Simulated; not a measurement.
The seaborgium ion Sg2+, configuration [Rn] 5f14 6d3 6f1 (not the ground configuration). Method: Dirac Kohn-Sham, BLYP, spin-unpolarised, spherical densities, finite nucleus; open shells fill j = l - 1/2 first; Fermi nuclear charge, rms radius 5.97 fm (estimated from 0.836 A^(1/3) + 0.57 fm); computed with a radial shooting solver on a logarithmic mesh with Libxc functionals.

X-ray form factor f0, the Fourier transform of the density (f0(0) = 104):

sin(theta)/lambda (1/angstrom)  f0 (electrons)
0.05                                   102.621
0.1                                     99.503
0.15                                    95.549
0.2                                     90.999
0.25                                    86.168
0.3                                     81.353
0.4                                     72.430
0.5                                     64.820
0.6                                     58.493
0.8                                     48.832
1                                       41.896
1.25                                    35.516
1.5                                     30.525
2                                       22.699

Time and hardware: the calculation behind this took 0.21 s (wall time) on one thread (processor not recorded).
